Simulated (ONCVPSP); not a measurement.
**Debugging a pseudopotential input (Er (Z = 68), ONCVPSP 4.0.1)**

Command:

```bash
oncvpsp.x < Er.dat > Er.out
```

Input:

```
# ATOM AND REFERENCE CONFIGURATION
# atsym  z   nc   nv     iexc    psfile
  Er 68.00    9    5  -116133      upf
#
#   n    l    f
    1    0    2.00
    2    0    2.00
    2    1    6.00
    3    0    2.00
    3    1    6.00
    3    2   10.00
    4    0    2.00
    4    1    6.00
    4    2   10.00
    4    3   12.00
    5    0    2.00
    5    1    6.00
    5    2    0.50
    6    0    1.50
#
# PSEUDOPOTENTIAL AND OPTIMIZATION
# lmax
    3
#
#   l,   rc,      ep,       ncon, nbas, qcut
    0    2.30    0.00    3    8    7.00
    1    2.40    0.00    4    9    6.50
    2    2.65    0.00    5    8    3.80
    3    0.70    0.00    5    9   23.20
#
# LOCAL POTENTIAL
# lloc, lpopt,  rc(5),   dvloc0
    4    5    0.45    0.00
#
# VANDERBILT-KLEINMAN-BYLANDER PROJECTORs
# l, nproj, debl
    0    2    3.00
    1    1    3.70
    2    3    0.30
    3    2    1.20
#
# MODEL CORE CHARGE
# icmod, fcfact, rcfact
    0    0.00    0.00
#
# LOG DERIVATIVE ANALYSIS
# epsh1, epsh2, depsh
   -3.00    5.00    0.02
#
# OUTPUT GRID
# rlmax, drl
    1.00    0.01
#
# TEST CONFIGURATIONS
# ncnf
    4
# nvcnf
#   n    l    f
    5
    4    3   12.00
    5    0    2.00
    5    1    6.00
    5    2    0.00
    6    0    2.00
#
    5
    4    3   12.00
    5    0    2.00
    5    1    6.00
    5    2    0.00
    6    0    1.00
#
    5
    4    3   12.00
    5    0    2.00
    5    1    6.00
    5    2    0.00
    6    0    0.00
#
    6
    4    3   12.00
    5    0    2.00
    5    1    6.00
    5    2    0.00
    6    0    1.00
    6    1    1.00
#
```

This is an input that runs to its end, with one change: rlmax set to 1 bohr. The unchanged file is no sound one. Note: ghosts flagged at negative energy: s at -1570.4 eV, s at -125.7 eV, p at -896.5 eV, d at -405.3 eV; GHOST(+) flagged for d at 5.5 eV, d at 284.5 eV. A true bound ghost makes a file unfit for plane-wave use.

**Question.** How does the run end?

**Answer.** The program refuses the input: "test_data: must have rlmax>rcmax".

```
ONCVPSP  (Optimized Norm-Conservinng Vanderbilt PSeudopotential)
scalar-relativistic version 4.0.1

test_data: must have rlmax>rcmax
ERROR: test_data found   1 ERROR; stopping
```
